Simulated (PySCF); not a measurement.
## Exercise with solution: entropy of an ideal gas

B(H)2(Cl)(OH2) (BClH4O), SMILES BCl.O (of its parts, which are bonded in the computed structure), neutral, multiplicity 1.

The structure is a stationary point at B3LYP-D3(BJ)/def2-TZVP.

B3LYP-D3(BJ)/def2-TZVP run with PySCF gives the harmonic wavenumbers 152, 273, 461, 617, 666, 766, 886, 1042, 1124, 1199, 1641, 2561, 2645, 3702, 3784 cm⁻¹ and the rotational temperatures 1.2665, 0.2451, 0.2177 K. The molar mass is 66.29 g/mol, the symmetry number 1, the spin multiplicity 1.

Q: Work out the entropy at 298.15 K and 1 atm in the rigid-rotor, harmonic-oscillator model.

A: 
Translation (Sackur–Tetrode at 1 atm): S = R[1.5 ln M + 2.5 ln T − 1.16487] = 161.1 J/(mol K).
Rotation: q = (√π/σ) T^1.5/√(θA θB θC) = 35100, S = R[ln q + 3/2] = 99.5 J/(mol K).
Vibration: with u = 1.4388 ν/T, each mode gives R[u/(e^u − 1) − ln(1 − e^−u)]:
```csv
ν (cm⁻¹),modes,u,S (J/(mol K))
152,1,0.73,11.08
273,1,1.32,6.60
461,1,2.22,3.19
617,1,2.98,1.76
666,1,3.21,1.46
766,1,3.70,0.99
886,1,4.28,0.62
1042,1,5.03,0.33
1124,1,5.42,0.24
1199,1,5.79,0.17
1641,1,7.92,0.03
```
The stiffer modes add less than 0.005 each. Sum 26.5 J/(mol K).
Spin: R ln 1 = 0.0 J/(mol K).
Total 287.0 J/(mol K); the program's own thermochemistry gives 287.0. Translation makes up 56 % and vibration 9 %. Anharmonicity, hindered rotation and orbital degeneracy are left out.
